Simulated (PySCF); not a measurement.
WCp(GeH3)(CO)3, C₈H₈GeO₃W (singlet state).
Cartesian coordinates in Å at the PBE0-D3(BJ)/def2-SVP level; atoms count from 1:
```
atom  x, y, z in Å
W1    -0.4257    0.0046   -0.3370
C2    -1.3549   -0.6948    1.6849
C3    -1.3211    0.7372    1.6866
C4     0.0425    1.1415    1.6804
C5     0.8491   -0.0322    1.6770
C6    -0.0133   -1.1645    1.6802
H7    -2.2482   -1.3162    1.7157
H8    -2.1841    1.3995    1.7224
H9     0.4129    2.1655    1.6897
H10    1.9378   -0.0593    1.6992
H11    0.3033   -2.2065    1.6863
Ge12   2.0352   -0.0073   -1.3872
H13    2.7978   -1.2721   -0.9236
H14    2.8262    1.2177   -0.8659
H15    2.0874    0.0276   -2.9267
C16   -0.1926    1.5883   -1.5165
O17   -0.0575    2.5460   -2.1436
C18   -2.1790    0.0219   -1.2844
O19   -3.2082    0.0344   -1.7971
C20   -0.2104   -1.5785   -1.5211
O21   -0.0841   -2.5368   -2.1489
```

The closed-shell ground state was solved at several levels (PySCF, density fitting, gas phase). Atoms past krypton carry effective core potentials; spin–orbit coupling is left out.

```json
{"level": "B3LYP/pcSseg-1 (pcSseg-2 on Ge, def2-TZVP on W)", "basis functions": "330", "total energy (Eh)": "-2679.6058", "HOMO (eV)": "-6.35", "LUMO (eV)": "-1.63", "gap (eV)": "4.72", "dipole (D)": "4.89"}
{"level": "PBE/pcSseg-1 (pcSseg-2 on Ge, def2-TZVP on W)", "basis functions": "330", "total energy (Eh)": "-2678.6804", "HOMO (eV)": "-5.60", "LUMO (eV)": "-2.24", "gap (eV)": "3.36", "dipole (D)": "4.70"}
{"level": "PBE0/pcSseg-1 (pcSseg-2 on Ge, def2-TZVP on W)", "basis functions": "330", "total energy (Eh)": "-2678.6661", "HOMO (eV)": "-6.55", "LUMO (eV)": "-1.41", "gap (eV)": "5.14", "dipole (D)": "4.87"}
```

Task: What might B3LYP/def2-SVPD (366 basis functions) give for the same quantities?

Result: Total energy -2678.9550 Eh, HOMO -6.42 eV, LUMO -1.71 eV, gap 4.71 eV, dipole 4.91 D.

Task: Over all these levels, which gives the widest orbital gap and which the narrowest?

Result: PBE0/pcSseg-1 (pcSseg-2 on Ge, def2-TZVP on W) (global hybrid, 25 % exact exchange) has the widest, 5.14 eV, and PBE/pcSseg-1 (pcSseg-2 on Ge, def2-TZVP on W) (GGA) the narrowest, 3.36 eV. The two share the basis. From the narrowest to the widest the HOMO moves by -0.95 eV and the LUMO by +0.83 eV.

Task: In the pcSseg-1 (pcSseg-2 on Ge, def2-TZVP on W) basis, how does the gap go with the fixed share of exact exchange?

Result: PBE (0 %) 3.36 eV; B3LYP (20 %) 4.72 eV; PBE0 (25 %) 5.14 eV. Each rise in the share widens the gap here.

Task: How far do the dipole and the HOMO energy spread over the levels?

Result: The dipole runs from 4.70 to 4.91 D (mean 4.84 D) and the HOMO from -6.55 to -5.60 eV.

Cost: 4 timed runs behind this (inputs of 21 atoms) took 74 s to 2.5 min of wall time each, on 2 threads of Intel Xeon at 2.8 GHz. Of these: TDDFT B3LYP/def2-SVPD, 2.5 min. The hosts were shared, so the times are rough.
